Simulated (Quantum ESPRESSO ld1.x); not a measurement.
Problem. The aim is neutral americium in [Rn] 5f7 7s2. This ld1.x (Quantum ESPRESSO 7.5) run was made with `OMP_NUM_THREADS=1 ld1.x < ld1.in > ld1.out`. Can the result be used? Name any fault.

```
 &input
    zed=95.0,
    iswitch=1,
    rel=1,
    dft='PW',
    config='[Rn] 5f7 7s2',
    verbosity='high',
    relpert=.true.,
    prefix='ld1',
    max_out_wfc=37,
    file_charge='ld1.rho',
 /
```

Output (excerpt):

```
     Program LD1 v.7.5 starts

 %%%%%%%%%%%%%%%%%%%%%%%%%%%%%%%%%%%%%%%%%%%%%%%%%%%%%%%%%%%%%%%%%%%%%%%%%%%%%%
     Error in routine ld1_readin (1):
     perturbative SO-splitting for AE calculations with rel=0 only
 %%%%%%%%%%%%%%%%%%%%%%%%%%%%%%%%%%%%%%%%%%%%%%%%%%%%%%%%%%%%%%%%%%%%%%%%%%%%%%

     stopping ...
```

Solution. No (refused). The line at issue: relpert=.true.. The program stops in ld1_readin with "perturbative SO-splitting for AE calculations with rel=0 only": the perturbative correction needs rel = 0. The sound input gives -30375.704 hartree.
